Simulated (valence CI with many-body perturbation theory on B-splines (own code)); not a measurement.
## Rf⁹⁷⁺: electric-dipole lines

Method: relativistic CI+MBPT: five valence electrons over a frozen Dirac-Fock core [He], radial functions for each j: 9 s, 9 p, 8 d, 6 f, 3 g, 1 h, with the one-electron correlation potential Σ1 (screened to all orders), the two-electron term Σ2, the three-electron term Σ3, Breit, model QED; selected single and double excitations, second order for the rest (own B-spline code, finite nucleus).

The last digits are not significant, and no measured levels were compared; by estimate large intervals hold to a few tenths of a per cent, small ones and those within an open d or f shell to about a per cent. Among the levels kept, up to 1500 cm⁻¹ of a level comes from second order outside the variational space, and about a tenth of that is noise between levels of different J, which matters for small intervals.

Lines 1 to 50 of 263 in falling wavelength, among levels below 223580 × 10³ cm⁻¹, chosen from the strongest by gf and those to the six lowest levels. Wavelengths and rates use the calculated energies. Electric multipoles are in the length gauge, E1 and E2 with the static RPA response of the core. Weak lines are less certain than strong ones. Lines between different terms over intervals too small for the method are left out, as are lines whose strength nearly cancels. The highest levels of a list are the least certain.

Levels are named by their leading jj configuration (3d3/2^4 stands for four electrons in 3d with j = 3/2), which in mixed levels can hold well under half, so a name can repeat and another be missing. Letters in brackets count levels of one name in rising energy.

```tsv
λ vac (nm)	Upper	Lower	A (s⁻¹)	S (a.u.) with core polarisation	S without
11.00	(2s^2 2p1/2^2 4f7/2) J=7/2	(2s^2 2p1/2^2 4d5/2) J=5/2	1.67e+10	8.78e-02	8.78e-02
5.494	(2s^2 2p1/2^2 4f5/2) J=5/2	(2s^2 2p1/2^2 4d3/2) J=3/2	1.24e+11	6.10e-02	6.10e-02
4.841	(2s^2 2p1/2^2 4d5/2) J=5/2	(2s^2 2p1/2^2 4p3/2) J=3/2	3.03e+11	1.02e-01	1.02e-01
2.121	(2s^2 2p1/2 2p3/2 3d5/2) J=5/2 [a]	(2s^2 2p1/2 2p3/2 3p3/2) J=5/2 [b]	1.74e+11	4.92e-03	4.92e-03
2.117	(2s^2 2p1/2 2p3/2 3d5/2) J=3/2 [b]	(2s^2 2p1/2 2p3/2 3p3/2) J=1/2 [b]	3.90e+11	7.30e-03	7.30e-03
2.112	(2s 2p1/2^2 2p3/2^2) J=5/2	(2s^2 2p1/2 2p3/2^2) J=5/2	4.55e+10	1.27e-03	1.27e-03
2.108	(2s^2 2p1/2 2p3/2 3d5/2) J=3/2 [a]	(2s^2 2p1/2 2p3/2 3p3/2) J=3/2 [b]	2.76e+11	5.10e-03	5.10e-03
2.055	(2s 2p1/2^2 2p3/2^2) J=5/2	(2s^2 2p1/2 2p3/2^2) J=3/2	5.83e+10	1.50e-03	1.50e-03
2.040	(2s^2 2p1/2 2p3/2 3d5/2) J=5/2 [b]	(2s^2 2p1/2 2p3/2 3p3/2) J=3/2 [b]	5.71e+11	1.43e-02	1.43e-02
2.034	(2s^2 2p1/2 2p3/2 3d5/2) J=7/2 [b]	(2s^2 2p1/2 2p3/2 3p3/2) J=5/2 [b]	7.52e+11	2.50e-02	2.50e-02
2.023	(2s^2 2p1/2^2 3d5/2) J=5/2	(2s^2 2p1/2^2 3p3/2) J=3/2	9.64e+11	2.36e-02	2.36e-02
1.999	(2s^2 2p1/2 2p3/2 3d5/2) J=7/2 [a]	(2s^2 2p1/2 2p3/2 3p3/2) J=5/2 [a]	1.04e+12	3.29e-02	3.29e-02
1.998	(2s^2 2p1/2 2p3/2 3d5/2) J=9/2	(2s^2 2p1/2 2p3/2 3p3/2) J=7/2	9.91e+11	3.90e-02	3.90e-02
1.953	(2s^2 2p1/2 2p3/2 3d5/2) J=5/2 [a]	(2s^2 2p1/2 2p3/2 3p3/2) J=3/2 [a]	6.89e+11	1.52e-02	1.52e-02
1.948	(2s^2 2p1/2 2p3/2 3d5/2) J=3/2 [a]	(2s^2 2p1/2 2p3/2 3p3/2) J=1/2 [a]	6.16e+11	9.00e-03	9.00e-03
1.883	(2s^2 2p1/2 2p3/2 3d5/2) J=7/2 [b]	(2s^2 2p1/2 2p3/2 3p3/2) J=7/2	2.43e+11	6.40e-03	6.40e-03
1.860	(2s 2p1/2^2 2p3/2^2) J=1/2	(2s^2 2p1/2 2p3/2^2) J=1/2	1.45e+11	9.21e-04	9.22e-04
1.826	(2s^2 2p1/2 2p3/2 3d5/2) J=3/2 [b]	(2s^2 2p1/2 2p3/2 3p3/2) J=3/2 [a]	5.25e+11	6.31e-03	6.31e-03
1.614	(2s 2p1/2^2 2p3/2^2) J=3/2	(2s^2 2p1/2 2p3/2^2) J=5/2	1.76e+11	1.46e-03	1.46e-03
1.581	(2s 2p1/2^2 2p3/2^2) J=3/2	(2s^2 2p1/2 2p3/2^2) J=3/2	4.84e+10	3.78e-04	3.78e-04
1.295	(2s^2 2p1/2^2 4d3/2) J=3/2	(2s^2 2p1/2^2 4p1/2) J=1/2	1.20e+13	5.16e-02	5.16e-02
1.265	(2s^2 2p1/2^2 4p3/2) J=3/2	(2s^2 2p1/2^2 4s) J=1/2	1.46e+13	5.82e-02	5.82e-02
0.5559	(2s 2p1/2^2 2p3/2 3p3/2) J=5/2 [a]	(2s 2p1/2^2 2p3/2 3s) J=3/2 [b]	2.82e+12	1.43e-03	1.43e-03
0.5455	(2s^2 2p1/2 2p3/2 3d3/2) J=5/2 [b]	(2s^2 2p1/2 2p3/2 3p1/2) J=3/2 [b]	2.34e+13	1.12e-02	1.12e-02
0.5442	(2s^2 2p1/2 2p3/2 3d3/2) J=3/2 [b]	(2s^2 2p1/2 2p3/2 3p1/2) J=3/2 [b]	2.24e+13	7.13e-03	7.13e-03
0.5400	(2s^2 2p1/2 2p3/2 3d3/2) J=1/2 [b]	(2s^2 2p1/2 2p3/2 3p1/2) J=3/2 [b]	2.64e+13	4.10e-03	4.10e-03
0.5388	(2s^2 2p1/2 2p3/2 3d5/2) J=5/2 [b]	(2s 2p1/2^2 2p3/2 3s) J=3/2 [b]	4.31e+12	2.00e-03	2.00e-03
0.5338	(2s 2p1/2^2 2p3/2 3d3/2) J=5/2 [a]	(2s 2p1/2^2 2p3/2 3p1/2) J=3/2 [a]	1.88e+13	8.46e-03	8.46e-03
0.5326	(2s 2p1/2^2 2p3/2 3d3/2) J=5/2 [a]	(2s 2p1/2^2 2p3/2 3p1/2) J=5/2	2.16e+13	9.64e-03	9.64e-03
0.5324	(2s 2p1/2^2 2p3/2 3d3/2) J=3/2 [b]	(2s 2p1/2^2 2p3/2 3p1/2) J=1/2	2.22e+13	6.62e-03	6.62e-03
0.5322	(2s 2p1/2^2 2p3/2 3d3/2) J=3/2 [b]	(2s 2p1/2^2 2p3/2 3p1/2) J=3/2 [b]	1.76e+13	5.25e-03	5.25e-03
0.5320	(2s^2 2p1/2^2 3d3/2) J=3/2	(2s^2 2p1/2^2 3p1/2) J=1/2	4.04e+13	1.20e-02	1.20e-02
0.5316	(2s 2p1/2^2 2p3/2 3p3/2) J=3/2 [a]	(2s 2p1/2^2 2p3/2 3s) J=3/2 [a]	4.31e+13	1.28e-02	1.28e-02
0.5314	(2s^2 2p1/2 2p3/2 3d3/2) J=5/2 [a]	(2s^2 2p1/2 2p3/2 3p1/2) J=5/2	1.01e+13	4.47e-03	4.47e-03
0.5314	(2s 2p1/2^2 2p3/2 3d3/2) J=5/2 [b]	(2s 2p1/2^2 2p3/2 3p1/2) J=3/2 [b]	4.09e+13	1.82e-02	1.82e-02
0.5312	(2s 2p1/2^2 2p3/2 3d3/2) J=3/2 [a]	(2s 2p1/2^2 2p3/2 3p1/2) J=3/2 [a]	3.25e+13	9.61e-03	9.61e-03
0.5305	(2s 2p1/2^2 2p3/2 3d3/2) J=7/2	(2s 2p1/2^2 2p3/2 3p1/2) J=5/2	4.06e+13	2.39e-02	2.39e-02
0.5301	(2s 2p1/2^2 2p3/2 3d3/2) J=3/2 [a]	(2s 2p1/2^2 2p3/2 3p1/2) J=5/2	8.45e+12	2.49e-03	2.49e-03
0.5297	(2s^2 2p1/2 2p3/2 3d3/2) J=5/2 [a]	(2s^2 2p1/2 2p3/2 3p1/2) J=3/2 [a]	3.05e+13	1.34e-02	1.34e-02
0.5295	(2s^2 2p1/2 2p3/2 3p3/2) J=1/2 [a]	(2s^2 2p1/2 2p3/2 3s) J=3/2 [b]	1.39e+13	2.04e-03	2.04e-03
0.5290	(2s^2 2p1/2 2p3/2 3d3/2) J=3/2 [a]	(2s^2 2p1/2 2p3/2 3p1/2) J=3/2 [a]	1.48e+13	4.32e-03	4.32e-03
0.5287	(2s^2 2p1/2 2p3/2 3p3/2) J=3/2 [a]	(2s^2 2p1/2 2p3/2 3s) J=3/2 [b]	3.32e+13	9.69e-03	9.69e-03
0.5283	(2s 2p1/2^2 2p3/2 3p3/2) J=5/2 [b]	(2s 2p1/2^2 2p3/2 3s) J=3/2 [b]	4.80e+13	2.09e-02	2.09e-02
0.5283	(2s 2p1/2^2 2p3/2 3d3/2) J=1/2 [a]	(2s 2p1/2^2 2p3/2 3p1/2) J=3/2 [a]	4.18e+13	6.09e-03	6.09e-03
0.5282	(2s^2 2p1/2 2p3/2 3d3/2) J=3/2 [a]	(2s^2 2p1/2 2p3/2 3p1/2) J=1/2	2.28e+13	6.62e-03	6.62e-03
0.5281	(2s^2 2p1/2 2p3/2 3d3/2) J=7/2	(2s^2 2p1/2 2p3/2 3p1/2) J=5/2	4.11e+13	2.39e-02	2.39e-02
0.5278	(2s 2p1/2^2 2p3/2 3d3/2) J=1/2 [b]	(2s 2p1/2^2 2p3/2 3p1/2) J=1/2	3.64e+13	5.28e-03	5.28e-03
0.5270	(2s^2 2p1/2 2p3/2 3p3/2) J=1/2 [a]	(2s^2 2p1/2 2p3/2 3s) J=1/2	3.59e+13	5.18e-03	5.18e-03
0.5262	(2s^2 2p1/2 2p3/2 3p3/2) J=3/2 [a]	(2s^2 2p1/2 2p3/2 3s) J=1/2	1.25e+13	3.60e-03	3.60e-03
0.5257	(2s^2 2p1/2 2p3/2 3p3/2) J=3/2 [a]	(2s^2 2p1/2 2p3/2 3s) J=5/2	7.31e+12	2.10e-03	2.10e-03
```

The calculation behind this took 2.9 min (wall time) on one thread of Arm Neoverse V1. The host was shared with other jobs.
